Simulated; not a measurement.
The californium ion Cf35+, 63 electrons, occupied as [Kr] 4d10 4f14 5s2 5p1. All-electron calculation, Dirac Kohn-Sham, exchange-only PBE, spin-unpolarised, spherical densities, finite nucleus; open shells fill j = l - 1/2 first; Fermi nuclear charge, rms radius 5.84 fm (estimated from 0.836 A^(1/3) + 0.57 fm). Program: a radial shooting solver on a logarithmic mesh with Libxc functionals.

Normalised radial functions P(r) = r R(r) (large component), r in bohr:

```
   r/bohr * 4d5/2, o 5p3/2 (the largest magnitude, 1.91, reaches the edge; | marks zero, & curves that meet)
  0.00189                             &
 0.002442                             &
 0.003179                             *o
 0.004107                             *o
 0.005348                             *o
 0.006908                             * o
 0.008995                             *  o
  0.01162                             |*  o
  0.01513                             |*   o
   0.0197                             | *   o
  0.02545                             |   *  o
  0.03314                             |     *o
   0.0428                             |    o    *
  0.05574                             |o            *
    0.072                        o    |                *
  0.09375                   o         |                *
   0.1211                    o        |          *
   0.1577                           *o|
   0.2037             *               |         o
   0.2652  *                          |             o
   0.3426  *                          |    o
   0.4461           *     o           |
   0.5809       o             *       |
   0.7504           o               * |
   0.9771                     o       *
    1.262                           o *
    1.644                             &
```

4d5/2: eigenvalue -1945.5 eV, 1 radial node at r = 0.153 bohr, <r> = 0.322 bohr, 90 % of the charge inside 0.473 bohr. 5p3/2 (empty): eigenvalue -1172.7 eV, 3 radial nodes at r = 0.0576, 0.161, 0.370 bohr, <r> = 0.606 bohr, 90 % of the charge inside 0.846 bohr.

The calculation behind this took 0.13 s of wall time on one thread (processor not recorded).
